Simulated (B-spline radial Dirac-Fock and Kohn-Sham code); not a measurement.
# Th⁸²⁺: scattering cross sections and density moments

System: Th⁸²⁺ in the configuration [He] 2s2 2p4.

The run's input, task.json:

```json
{"items": [{
  "Z": 90,
  "q": 82,
  "cfg": [[1, 0, 2], [2, 0, 2], [2, 1, 4]],
  "A": 232,
  "rrms": 5.7848,
  "do": ["scatter"],
  "s": [0.0, 0.05, 0.1, 0.15, 0.2, 0.25, 0.3, 0.35, 0.4, 0.45, 0.5, 0.6, 0.7, 0.8, 0.9, 1.0, 1.1, 1.2, 1.4, 1.6, 1.8, 2.0, 2.5, 3.0, 3.5, 4.0, 5.0, 6.0],
  "pz": [0, 0.1, 0.14, 0.21, 0.3, 0.44, 0.63, 0.92, 1.3, 1.9, 2.8, 4.0, 5.8, 8.4, 12.0, 18.0, 26.0, 37.0, 53.0, 77.0, 110.0],
  "hv_scatter": [2000, 5000, 10000, 17479.3, 30000, 50000, 100000, 1000000]
}]}
```

Command: `python xray_run.py task.json out`

These are calculated numbers from a radial finite-basis atomic code; the model is configuration-average Dirac-Fock orbitals.

| Item | Value |
| --- | --- |
| Sum of ⟨r⟩ | 0.3526 bohr |
| Sum of ⟨r²⟩ | 0.02202 bohr² |
| Sum of ⟨1/r⟩ | 397.82 per bohr |
| Langevin diamagnetic susceptibility | -0.0174 × 10⁻⁶ cm³/mol |
| Lamb shielding (α²/3)Σ⟨1/r⟩ | 7061 ppm |

Coherent scattering is the Thomson cross section weighted by f₀², without anomalous dispersion; incoherent scattering is Klein-Nishina weighted by S. The Lamb formula is the non-relativistic shielding expression. Electron correlation is left out. A dash stands where the photon energy is too low for the impulse approximation behind that column.

```csv
hν (keV),coherent (b),incoherent (b),incoherent per electron (b)
2,42.55,–,–
5,42.44,–,–
10,42.02,–,–
17.4793,40.92,–,–
30,37.99,–,–
50,31.72,–,–
100,17.66,–,–
1000,0.4754,1.571,0.196
```
